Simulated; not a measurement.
The first iterations of a band of BF2H + H2S (7 atoms, charge 0, multiplicity 1).

Computed with an electronic-structure code, RKS B3LYP-D4/def2-SVP.

* movable images: 7
* climbing image: yes
* spring: 5.0 eV/Å²
* optimiser: quadratic models (default)
* start path: through a guess of the saddle point
* force threshold: 0.03 eV/Å
* iteration limit: 60
* end points: relaxed

Image 0:

```xyz
7
Properties=species:S:1:pos:R:3
B 0.067 0.379 -0.051
H 0.317 0.849 1.024
F 0.997 0.267 -0.981
F -1.182 0.109 -0.398
S 0.369 -2.412 1.037
H -0.375 -2.818 -0.018
H -0.730 -2.211 1.800
```

Image 8:

```xyz
7
Properties=species:S:1:pos:R:3
B 0.162 -0.650 -0.569
H -0.435 0.332 2.389
F 1.150 0.218 -0.690
F -1.076 -0.224 -0.752
S 0.541 -2.374 -0.167
H -0.750 -2.775 -0.162
H -0.128 -0.364 2.364
```

| iteration | highest image above the first end (eV) | largest band force component (eV/Å) |
| --- | --- | --- |
| 1 | 3.617 | 6.254 |
| 2 | 2.118 | 3.336 |
| 3 | 1.572 | 2.574 |
| 4 | 1.466 | 1.147 |
| 5 | 1.303 | 2.245 |
| 6 | 1.203 | 0.873 |
| 7 | 1.024 | 0.646 |
| 8 | 1.340 | 2.384 |
| 9 | 1.251 | 2.858 |
| 10 | 1.248 | 1.161 |
| 11 | 1.261 | 1.599 |

Problem. Does the band converge within its limit, and where does its top end?

Solution. The forces met the threshold. It ended after 33 iterations with the highest image 1.346 eV above the first end. A vibrational analysis at the climbing image gives one clearly imaginary mode, 1096i cm⁻¹: a first-order saddle point. The orbitals stay closed-shell, which can raise the energy where a bond breaks towards radicals; this wasn't checked here.

Time of the run: 8.9 min on 1 thread of Arm Neoverse V1, on a shared host, peak memory 0.17 GiB.
